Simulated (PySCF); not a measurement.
Compound: C5H5GaO2.
SMILES: `C1=CC=[O+][Ga@@H-]([C]#C)[O]1`

The closed-shell SCF was solved with PySCF and density fitting under several settings on one GFN2-xTB geometry (grid level 2 and gas phase unless stated).

```
                            settings  basis functions  SCF cycles      E (Eh)  HOMO (eV)  LUMO (eV)  dipole (D)
                         HF/pcSseg-1              185          12  -2264.9367     -10.06       1.68        3.92
CAM-B3LYP/pcSseg-1, start guess vsap              185          13  -2268.5584      -8.80      -1.05        3.40
```

Task: Estimate the row for these settings: LDA/aug-cc-pVDZ.

Result: 
| settings | basis functions | SCF cycles | E (Eh) | HOMO (eV) | LUMO (eV) | dipole (D) |
| --- | --- | --- | --- | --- | --- | --- |
| LDA/aug-cc-pVDZ | 242 | 15 | -2262.9547 | -6.62 | -3.36 | 3.01 |

Task: Over all rows, what range does the HOMO–LUMO gap span?

Result: From 3.26 eV (LDA/aug-cc-pVDZ) to 11.74 eV (HF/pcSseg-1). The functional of the narrowest has no exact exchange, that of the widest 100 % exact exchange.

Task: And the dipole moment?

Result: From 3.01 D (LDA/aug-cc-pVDZ) to 3.92 D (HF/pcSseg-1); the largest is 1.30 times the smallest, and the median is 3.40 D.

Whole jobs, the steps after the SCF included, on an Arm Neoverse V1 with one thread, no GPU, on a shared host:

| settings | work after the SCF | wall time | peak memory |
| --- | --- | --- | --- |
| HF/pcSseg-1 | shieldings, ring-centre shieldings, density and orbital grids written | 26 s | 0.76 GiB |
| CAM-B3LYP/pcSseg-1, start guess vsap | shieldings, ring-centre shieldings | 42 s | 0.98 GiB |
| LDA/aug-cc-pVDZ | spin–spin couplings from 10 perturbed nuclei, spin–dipole term left out | 48 s | 0.84 GiB |

Cycle counts include a coarse-grid stage where the run had one.
